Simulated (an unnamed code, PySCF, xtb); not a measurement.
Energy difference R1 → P1 + P2, each structure at its B3LYP-D3(BJ)/def2-SVP stationary point, reached from a drawn start (curvature not checked).
R1, C6H12Pt (SMILES C=C.C=C.C=C.[Pt]) (charge 0, multiplicity 1):
```xyz
19

Pt     0.00005     0.00000     0.00001
C      2.10125    -0.69883     0.00173
C      2.10092     0.69980     0.00087
H      2.29136    -1.25067     0.92642
H      2.29251    -1.25183    -0.92203
H      2.29189     1.25173    -0.92358
H      2.29077     1.25289     0.92487
C     -0.44534     2.16911    -0.00145
C     -1.65644     1.46952    -0.00202
H     -0.06300     2.61094     0.92283
H     -0.06154     2.60992    -0.92562
H     -2.22938     1.35765    -0.92665
H     -2.23090     1.35870     0.92179
C     -1.65583    -1.47022     0.00046
C     -0.44445    -2.16931     0.00040
H     -2.22940    -1.35894     0.92478
H     -2.22975    -1.35927    -0.92366
H     -0.06133    -2.61056    -0.92386
H     -0.06109    -2.61044     0.92460
```
P1, C4H8Pt (SMILES C=C.C=C.[Pt]) (charge 0, multiplicity 1, Z-matrix in Å and degrees):
```
Pt
C 1 2.1573
H 2 1.0950 1 108.15
H 2 1.0950 3 115.32 1 -121.19
C 2 1.3974 3 120.81 4 -160.41
H 5 1.0950 2 120.81 3 0.01
H 5 1.0951 6 115.31 2 -160.40
C 1 2.1574 2 153.49 3 -109.38
H 8 1.0950 1 108.16 2 -109.40
H 8 1.0951 9 115.31 1 -121.19
C 8 1.3973 9 120.83 10 -160.41
H 11 1.0950 8 120.81 9 0.00
H 11 1.0951 12 115.31 8 -160.41
```
P2: C2H4 (SMILES C=C), charge 0, multiplicity 1.

P less R. No zero-point or thermal terms; singlets are restricted closed shells; no spin–orbit coupling. One arrangement of each flexible species, with no search for the lowest. No counterpoise correction. The spin states of the d-block species are the ones drawn and need not be the lowest.

Cores are frozen in the correlated methods. CBS: X⁻³ extrapolation of the correlation energy, Hartree–Fock from the larger set.

Codes used: the unnamed code with Gaussian orbitals; PySCF for the D3/D4 terms; xtb for the GFN methods. Each number belongs to the level named beside it. Elements past Kr take the def2 small-core potentials, without spin–orbit coupling.

Problem. Predict the reaction energy from PBE-D3(BJ)/def2-TZVPPD.

Solution. 22.3 kcal/mol

Problem. What reaction energy does GFN1-xTB give?

Solution. 25.9 kcal/mol

Problem. What reaction energy does MP2/CBS(def2-TZVPPD, def2-QZVPPD) + ΔCCSD(T)/def2-SVPD give?

Solution. 22.8 kcal/mol
